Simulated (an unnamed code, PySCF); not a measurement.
Gas-phase reaction R1 → P1 + P2, each structure at its B3LYP-D3(BJ)/def2-TZVP stationary point, reached from a drawn start (curvature not checked).
R1: CH6O3Si (SMILES C[Si](O)(O)O), charge 0, multiplicity 1.
P1: CH3 (SMILES [CH3]), charge 0, multiplicity 2.
P2: H3O3Si (SMILES O[Si](O)O), charge 0, multiplicity 2.

```json
[
 {"level": "HF/cc-pV(T+d)Z", "reaction energy (kJ/mol)": "317.2", "minus CCSD(T)/cc-pV(T+d)Z": "-100.8", "cost": "-"},
 {"level": "PBE-D3(BJ)/def2-TZVPP", "reaction energy (kJ/mol)": "403.0", "minus CCSD(T)/cc-pV(T+d)Z": "-15.0", "cost": "×1"},
 {"level": "BLYP-D4/def2-TZVPP", "reaction energy (kJ/mol)": "391.9", "minus CCSD(T)/cc-pV(T+d)Z": "-26.1", "cost": "×1"},
 {"level": "revPBE/def2-TZVPP", "reaction energy (kJ/mol)": "373.0", "minus CCSD(T)/cc-pV(T+d)Z": "-45.0", "cost": "×1"},
 {"level": "r2SCAN-D3(BJ)/def2-TZVPP", "reaction energy (kJ/mol)": "390.8", "minus CCSD(T)/cc-pV(T+d)Z": "-27.2", "cost": "×2"},
 {"level": "PBE0/def2-TZVPP", "reaction energy (kJ/mol)": "403.4", "minus CCSD(T)/cc-pV(T+d)Z": "-14.6", "cost": "×1"},
 {"level": "PBE0-D3(BJ)/def2-TZVPP", "reaction energy (kJ/mol)": "409.7", "minus CCSD(T)/cc-pV(T+d)Z": "-8.4", "cost": "×1"},
 {"level": "CAM-B3LYP-D3(BJ)/def2-TZVPP", "reaction energy (kJ/mol)": "411.5", "minus CCSD(T)/cc-pV(T+d)Z": "-6.6", "cost": "×2"},
 {"level": "wB97X-V/def2-TZVPP", "reaction energy (kJ/mol)": "428.6", "minus CCSD(T)/cc-pV(T+d)Z": "10.6", "cost": "×3"},
 {"level": "B2PLYP-D3(BJ)/def2-TZVPP", "reaction energy (kJ/mol)": "411.1", "minus CCSD(T)/cc-pV(T+d)Z": "-7.0", "cost": "×2"},
 {"level": "MP2/cc-pV(Q+d)Z", "reaction energy (kJ/mol)": "431.4", "minus CCSD(T)/cc-pV(T+d)Z": "13.4", "cost": "×2"},
 {"level": "SCS-MP2/cc-pV(T+d)Z", "reaction energy (kJ/mol)": "424.7", "minus CCSD(T)/cc-pV(T+d)Z": "6.7", "cost": "-"},
 {"level": "CCSD(T)/cc-pV(D+d)Z", "reaction energy (kJ/mol)": "409.6", "minus CCSD(T)/cc-pV(T+d)Z": "-8.4", "cost": "×4"},
 {"level": "CCSD(T)/cc-pV(T+d)Z", "reaction energy (kJ/mol)": "418.0", "minus CCSD(T)/cc-pV(T+d)Z": "0.0", "cost": "×70*"}
]
```

 The comparison column counts from a level with limits of its own.

P less R. No zero-point or thermal terms; singlets are restricted closed shells; open shells are unrestricted. One arrangement of each flexible species, with no search for the lowest.

Frozen-core correlation throughout.

The values were computed with the unnamed code with Gaussian orbitals; PySCF for the D3/D4 terms. All values are computed, each at the level named.

Costs are rough ratios of core time to PBE/def2-TZVPP (about 12 s over the structures, on one shared machine); a dash marks a level with no comparable run of its own. A star marks coupled-cluster runs past 200 virtual orbitals, where the program's memory plan changes under this machine's limit, so their costs aren't comparable with smaller runs.
